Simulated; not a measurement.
Reactions of C$_{4}$H$_{11}$N (`CCCCN`).

Isolated molecules relaxed with PBE0-D4/def2-TZVP; ΔE leaves out vibrations. CCSD(T)/CBS adds triple-zeta CCSD(T) − MP2 to the extrapolated MP2 energy (def2 sets, frozen cores). This one scheme is used for every species. DFT in def2-TZVPP. B3LYP here is the variant with VWN-RPA as its local correlation; programs differ in this. def2 core potentials past Kr. For Ge, Te outer-core shells are correlated without core-valence functions, which leaves a few kJ/mol of doubt a bond. Scalar relativity is left out up to krypton. One conformer a species, not always the lowest.

```csv
reaction,CCSD(T)/CBS(def2) (kJ/mol)
`CCCCN` + GeH₄ → `NC[CH2][GeH3]` + `CC`,-25
`CCCCN` + `CC(N)N` → `CNC(C)N` + `CCCN`,?
`CCCCN` + `[F][GeH]` → `C[CH2][Ge][F]` + `CCN`,-43
`CCCCN` + `[SH][GeH3]` → `NC[S][GeH3]` + `CCC`,2
`CCCCN` + `BBN` → `CBBN` + `CCCN`,-48
`CCCCN` + `B[TeH]` → `NCB[TeH]` + `CCC`,?
`CCCCN` + `CCO` → `CCCOCC` + CH₃NH₂,37
`CCCCN` + H–F → `CCCCF` + NH₃,?
`CCCCN` + `C=CCCCCCC` → `C=CCCCCCCCCCC` + NH₃,-35
```

Problem. Fill in the missing values. (Best estimate.)

Solution. The calculation gave: `CCCCN` + `CC(N)N` → `CNC(C)N` + `CCCN`: +27.8 kJ/mol; `CCCCN` + `B[TeH]` → `NCB[TeH]` + `CCC`: -31.6 kJ/mol; `CCCCN` + H–F → `CCCCF` + NH₃: +3.4 kJ/mol.

Largest T1 diagnostic: 0.015, for `B[TeH]`.

Wall-clock times of runs on species here (2 to 36 atoms): PBE0-D4/def2-TZVPP single point (25 runs), 0.15 to 4.1 s each on 2 to 11 threads, plus one NVIDIA H100 GPU for 3 of the runs; PBE0-D4/def2-TZVP vibrational analysis (19 runs), 1.2 s to 4.3 min each on 2 to 4 threads. They ran on various AMD EPYC, Arm Neoverse and Intel Xeon processors (where recorded). Some hosts and some GPUs were shared with other jobs. The program was a development build.
